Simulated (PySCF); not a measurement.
Ge(H)3(Et) (C2H8Ge), SMILES [GeH3][CH2]C. Atoms are numbered in the order given.

```xyz
11

Ge    -0.0583    -0.7789     0.0000
C      0.6938     1.0464     0.0000
C     -0.3710     2.1463     0.0000
H      1.0675    -1.8363     0.0000
H     -0.9388    -0.9887    -1.2530
H     -0.9388    -0.9887     1.2530
H      1.3486     1.1344     0.8830
H      1.3486     1.1344    -0.8830
H     -1.0217     2.0811    -0.8875
H     -1.0217     2.0811     0.8875
H      0.0843     3.1506     0.0000
```

Coordinates come from a B3LYP-D3(BJ)/def2-SVP optimisation.

All values below come from r2SCAN/def2-TZVPD run with PySCF.

Mulliken values depend strongly on the basis, most of all with diffuse functions as here. ESP charges are fitted to the potential on shells at 1.4 to 2.0 van der Waals radii. Atomic charges (e):

| atom | IAO | Mulliken | ESP fit | meta-Löwdin |
|---|---|---|---|---|
| Ge1 | 0.45 | -0.09 | 0.11 | 0.33 |
| C2 | -0.49 | -0.30 | 0.03 | -0.38 |
| C3 | -0.42 | -0.69 | -0.35 | -0.33 |
| H4 | -0.08 | 0.01 | -0.06 | -0.06 |
| H5 | -0.09 | 0.02 | -0.05 | -0.06 |
| H6 | -0.09 | 0.02 | -0.05 | -0.06 |
| H7 | 0.15 | 0.21 | 0.04 | 0.12 |
| H8 | 0.15 | 0.21 | 0.04 | 0.12 |
| H9 | 0.14 | 0.22 | 0.10 | 0.11 |
| H10 | 0.14 | 0.22 | 0.10 | 0.11 |
| H11 | 0.14 | 0.16 | 0.09 | 0.11 |
